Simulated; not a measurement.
Start from `CC(C)[NH][Al]([F])[F]` and change one atom or group to get `CC(C)[NH][InH][Cl]`.

PBE0-D4/def2-TZVP geometries, multiplicity 1. Each molecule was computed in one conformer, which needn't be the lowest.

Elements past krypton have def2 core potentials.

| property | `CC(C)[NH][Al]([F])[F]` |
| --- | --- |
| LUMO energy (PBE/def2-TZVPP) / eV | -1.39 |
| HOMO–LUMO gap (B3LYP/def2-TZVPP) / eV | 6.17 |
| size of the dipole moment (ωB97M-V/def2-TZVPP) / D | 2.72 |
| HOMO–LUMO gap (ωB97M-V/def2-TZVPP) / eV | 10.63 |
| HOMO energy (B3LYP/def2-TZVPP) / eV | -7.02 |
| LUMO energy (B3LYP/def2-TZVPP) / eV | -0.85 |

(1) What does the change do to each property? (Best estimate.)

Answers

(1) Computed: 
```
                                          property  `CC(C)[NH][InH][Cl]`  shift
                 LUMO energy (PBE/def2-TZVPP) / eV                 -1.79  -0.40
             HOMO–LUMO gap (B3LYP/def2-TZVPP) / eV                  5.19  -0.98
size of the dipole moment (ωB97M-V/def2-TZVPP) / D                  3.41   0.69
           HOMO–LUMO gap (ωB97M-V/def2-TZVPP) / eV                  9.38  -1.25
               HOMO energy (B3LYP/def2-TZVPP) / eV                 -6.56   0.46
               LUMO energy (B3LYP/def2-TZVPP) / eV                 -1.38  -0.53
```

With PBE0 the HOMO rises by 0.48 eV and the LUMO falls by 0.60 eV, so the gap narrows by about 1.08 eV. PBE moves the HOMO by 0.37 eV and ωB97M-V by 0.51 eV. Dipoles are sizes alone; their direction can turn.

B3LYP here is the variant with VWN-RPA as its local correlation; programs differ in this.

Positive LUMOs are unbound, so they and the gaps depend on the basis.

Wall times of runs on species here (15 atoms): wB97M-V/def2-TZVPP single point (2 runs), 4.5 to 8.5 s each; PBE0-D4/def2-TZVPP single point (2 runs), 2.7 to 12 s each; PBE0-D4/def2-TZVP relaxation (2 runs), 27 to 61 s each. They ran on one NVIDIA H100 GPU, with 2 threads of AMD EPYC 7R13. The hosts and some GPUs were shared, and the program was a development build.
